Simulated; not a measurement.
Values are calculated unless marked as measured or tabulated.
Cf LXXXIV, configuration [Ne] 3s2 3p3 (the NIST ground configuration).

Level of theory: Dirac Kohn-Sham, PBE, spin-unpolarised, spherical densities, point nucleus; open shells are shared between the two j in proportion to 2j + 1 (a radial shooting solver on a logarithmic mesh with Libxc functionals).

Energy parts (eV):
total: -641480.52
kinetic: 874521.67
electron-nucleus: -1557515.93
Hartree: 48138.72
exchange-correlation: -6624.98

Orbitals (lengths in bohr, moments of r in powers of bohr):
| orbital | occ. | eigenvalue (eV) | <r> |
|---|---|---|---|
| 1s1/2 | 2 | -143672.6 | 0.01236 |
| 2s1/2 | 2 | -33799.96 | 0.05058 |
| 2p1/2 | 2 | -33011.14 | 0.04057 |
| 2p3/2 | 4 | -27625.22 | 0.05134 |
| 3s1/2 | 2 | -13520.38 | 0.1253 |
| 3p1/2 | 1 | -13234.12 | 0.1163 |
| 3p3/2 | 2 | -11764.28 | 0.1326 |
| 3d3/2 | 0 | -11435.31 | 0.1124 |
| 3d5/2 | 0 | -11125.80 | 0.1171 |
| 4s1/2 | 0 | -7146.420 | 0.2367 |

The highest occupied level is 3p3/2 at -11764.3 eV. For comparison, the ionisation energy in NIST's Atomic Spectra Database is 11820 eV (theoretical). In exact Kohn-Sham theory the highest level is minus the ionisation energy, but local and semilocal functionals leave it too shallow, through self-interaction and a potential that decays too fast; potentials with the right tail come closer.

Beside tabulated values, note that spin-unpolarised runs miss the spin-polarisation part of the exchange energy of open shells.

Run time: the calculation behind this took 0.06 s (wall time) on one thread (processor not recorded).
